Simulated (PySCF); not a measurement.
Delta-SCF ions had no search for a lower state. Excitations are Tamm–Dancoff values on a coarser integration grid. The basis has no diffuse functions, so Rydberg states are missing or too high.

Z-matrix (Å, degrees):
```
Ge
H 1 1.5549
H 1 1.5550 2 107.58
Ge 1 2.4428 2 109.07 3 -118.00
H 4 1.5549 1 109.74 2 -62.98
H 4 1.5550 5 107.56 1 119.14
Ge 1 2.4431 2 109.32 3 118.71
H 7 1.5547 1 109.52 2 60.29
H 7 1.5548 8 107.68 1 -119.18
Ge 7 2.4429 8 109.30 9 -118.38
H 10 1.5551 7 109.61 8 -65.15
H 10 1.5553 11 107.47 7 118.73
Ge 10 2.4446 11 109.21 12 118.62
H 13 1.5525 10 109.30 11 58.82
H 13 1.5527 14 108.35 10 -119.25
Ge 13 2.4389 14 109.50 15 -119.26
F 16 1.7711 13 108.43 14 57.48
H 16 1.5548 17 105.93 13 121.16
H 16 1.5548 18 110.82 17 -114.43
Ge 4 2.4446 5 109.44 6 118.86
H 20 1.5526 4 109.25 5 60.64
H 20 1.5527 21 108.30 4 -118.96
Ge 20 2.4389 21 109.40 22 -119.12
F 23 1.7711 20 108.30 21 58.26
H 23 1.5548 24 105.92 20 121.13
H 23 1.5548 25 110.83 24 -114.43
```
Charge 0, multiplicity 1.

**Question.** Predict the HOMO–LUMO gap, S1 excitation (TDA), LUMO, total energy, T1 excitation (TDA), vertical ionisation energy (Delta-SCF), HOMO and S1–T1 gap (TDA) from PBE-D3(BJ)/def2-TZVP // PBE-D3(BJ)/def2-SVP run with PySCF.

**Answer.** 
```
Quantity                                        Result
--------------------------------------  --------------
HOMO–LUMO gap                                  3.93 eV
S1 excitation (TDA)                            4.39 eV
LUMO                                          -2.41 eV
total energy                            -16822.8520 Ha
T1 excitation (TDA)                            3.79 eV
vertical ionisation energy (Delta-SCF)         8.01 eV
HOMO                                          -6.34 eV
S1–T1 gap (TDA)                                0.60 eV
```
